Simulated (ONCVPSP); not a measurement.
## Pseudopotential generation for neptunium (Np): ONCV, PBE, scalar-relativistic.

Input for ONCVPSP 4.0.1:

```
# ATOM AND REFERENCE CONFIGURATION
# atsym  z   nc   nv     iexc    psfile
  Np 93.00   12    6        4      upf
#
#   n    l    f
    1    0    2.00
    2    0    2.00
    2    1    6.00
    3    0    2.00
    3    1    6.00
    3    2   10.00
    4    0    2.00
    4    1    6.00
    4    2   10.00
    4    3   14.00
    5    0    2.00
    5    1    6.00
    5    2   10.00
    5    3    4.00
    6    0    2.00
    6    1    6.00
    6    2    1.00
    7    0    2.00
#
# PSEUDOPOTENTIAL AND OPTIMIZATION
# lmax
    3
#
#   l,   rc,      ep,       ncon, nbas, qcut
    0    2.65    0.00    5    8    4.40
    1    2.40    0.00    5   10    7.30
    2    1.55    0.00    4    8   10.40
    3    1.40    0.00    4    9   10.80
#
# LOCAL POTENTIAL
# lloc, lpopt,  rc(5),   dvloc0
    3    5    1.40    0.00
#
# VANDERBILT-KLEINMAN-BYLANDER PROJECTORs
# l, nproj, debl
    0    2    1.50
    1    3    3.60
    2    2    3.70
    3    0    1.40
#
# MODEL CORE CHARGE
# icmod, fcfact, rcfact
    1    0.50    0.00
#
# LOG DERIVATIVE ANALYSIS
# epsh1, epsh2, depsh
   -5.00    5.00    0.04
#
# OUTPUT GRID
# rlmax, drl
    6.00    0.01
#
# TEST CONFIGURATIONS
# ncnf
    4
# nvcnf
#   n    l    f
    6
    5    2   10.00
    5    3    4.00
    6    0    2.00
    6    1    6.00
    6    2    1.00
    7    0    1.00
#
    6
    5    2   10.00
    5    3    4.00
    6    0    2.00
    6    1    6.00
    6    2    1.00
    7    0    0.00
#
    6
    5    2   10.00
    5    3    4.00
    6    0    2.00
    6    1    6.00
    6    2    0.00
    7    0    0.00
#
    6
    5    2   10.00
    5    3    4.00
    6    0    2.00
    6    1    6.00
    6    2    1.50
    7    0    1.50
#
```

Command:

```bash
oncvpsp.x < Np.dat > Np.out
```

The program printed (shortened: citation, most of the input echo, consistency checks and plot data are left out):

```
[... start of the log left out ...]
         0.00001     0.00027       23.08

Calculating optimized projector #   2

 for l=   0

    Fraction of norm inside rc  0.140080
    Optimizing pswf for qcut=   4.41 a_B^-1,  ecut=   9.70 Ha
    Residual kinetic energy error=  1.24D-04 Ha

    Energy error per electron        Cutoff
         Ha          eV             Ha
         0.01000     0.27211        2.91
         0.00100     0.02721        7.62
         0.00010     0.00272       10.00
         0.00001     0.00027       25.52

   Wellstate for l =  1  n =  9
     eigenvalue =   2.7183
     asymptotic potential =   3.2183
     half-point radius =  4.5189

   Wellstate for l =  1  n = 10
     eigenvalue =   6.3183
     asymptotic potential =   6.8183
     half-point radius =  3.8706

Calculating optimized projector #   1

 for l=   1

    Fraction of norm inside rc  0.856993
    Optimizing pswf for qcut=   7.30 a_B^-1,  ecut=  26.63 Ha
    Residual kinetic energy error=  3.52D-08 Ha
 ERROR pspot:  first pseudo wave function has node,          program will stop
 ERROR pspot: try changing psp parameters for this l
```

The run stopped because the optimised pseudo-wave of the first projector has a node, so the radial equation cannot be inverted for a potential.

The run took about 2 s on one core of a shared server CPU.
